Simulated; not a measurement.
Mo, configuration [Kr] 4d5 5s1 (the NIST ground configuration).

Calculated with a radial shooting solver on a logarithmic mesh with Libxc functionals: scalar-relativistic Kohn-Sham, BLYP, spin-unpolarised, spherical densities, finite nucleus; Fermi nuclear charge, rms radius 4.4091 fm.

Energy parts (eV):
total: -110181.490
kinetic: 113608.155
electron-nucleus: -265517.971
Hartree: 45102.108
exchange-correlation: -3373.782

Orbitals (lengths in bohr, moments of r in powers of bohr; <r^-3> diverges for s and p1/2; r(max) is where P^2 peaks):
| orbital | occ. | eigenvalue (eV) | <r^2> | <r^-3> | r(max) | <r^4> |
|---|---|---|---|---|---|---|
| 1s | 2 | -19825.78 | 0.001669 | - | 0.02287 | 7.207e-06 |
| 2s | 2 | -2800.032 | 0.02785 | - | 0.1296 | 0.001335 |
| 2p | 6 | -2503.534 | 0.02192 | 2553 | 0.1035 | 0.0009566 |
| 3s | 2 | -476.2274 | 0.2109 | - | 0.3836 | 0.06891 |
| 3p | 6 | -379.0846 | 0.2159 | 424.6 | 0.3771 | 0.07612 |
| 3d | 10 | -220.9255 | 0.2076 | 56.39 | 0.3224 | 0.08359 |
| 4s | 2 | -64.2424 | 1.389 | - | 0.9878 | 2.939 |
| 4p | 6 | -38.3488 | 1.758 | 60.68 | 1.070 | 4.987 |
| 5s | 1 | -4.0518 | 14.93 | - | 2.937 | 377.0 |
| 4d | 5 | -3.6337 | 5.138 | 3.547 | 1.385 | 65.19 |

The highest occupied level is 4d at -3.634 eV. For comparison, the ionisation energy in NIST's Atomic Spectra Database is 7.092 eV (measured). In exact Kohn-Sham theory the highest level is minus the ionisation energy, but local and semilocal functionals leave it too shallow, through self-interaction and a potential that decays too fast; potentials with the right tail come closer.

Beside tabulated values, note that spin-unpolarised runs miss the spin-polarisation part of the exchange energy of open shells.

The run behind this took 0.11 s on one thread (processor not recorded).
